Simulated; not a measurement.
Results of a calculation; reference values are marked as such.
Species: Lv. Configuration: [Rn] 5f14 6d10 7s1 7p4 7d1 (a chosen configuration; the ground configuration is not known).

Code: a radial shooting solver on a logarithmic mesh with Libxc functionals. Model: scalar-relativistic Kohn-Sham, PBEsol, spin-unpolarised, spherical densities, point nucleus.

Energy parts (eV):
| part | energy |
|---|---|
| total | -1412115.04 |
| kinetic | 1996170.84 |
| electron-nucleus | -3880999.28 |
| Hartree | 492390.30 |
| exchange-correlation | -19676.91 |

Orbitals (lengths in bohr, moments of r in powers of bohr; <r^-3> diverges for s and p1/2; r(max) is where P^2 peaks):
orbital  occ.  eigenvalue (eV)  <r^-3>    r(max)
1s          2        -214580.9       -  0.004633
2s          2        -44560.80       -   0.03147
2p          6        -32104.20  138800   0.03034
3s          2        -12047.03       -   0.09221
3p          6        -8751.662   37150    0.1030
3d         10        -6988.084    3060   0.08574
4s          2        -3516.646       -    0.2051
4p          6        -2456.654   10960    0.2348
4d         10        -1787.100   855.1    0.2380
4f         14        -1184.402   200.7    0.1998
5s          2        -958.5228       -    0.4072
5p          6        -603.3074    3225    0.4751
5d         10        -355.8197   225.2    0.5214
6s          2        -200.9584       -    0.7940
5f         14        -131.9506   40.58    0.5662
6p          6        -100.6040   714.6    0.9736
6d         10         -32.3327   34.08     1.212
7s          1         -27.3666       -     1.707
7p          4          -9.0762   81.02     2.396
7d          1          -0.6621  0.6099     5.512

The highest occupied level is 7d at -0.662 eV. Summed over all electrons, <r^2> = 158.4 bohr^2, which gives a Langevin (diamagnetic) susceptibility term of -125 x 10^-6 cm^3/mol. The density falls to 0.001 e/bohr^3 at r = 4.91 bohr.

Timing: the run behind this took 0.32 s of wall time on one thread (processor not recorded).
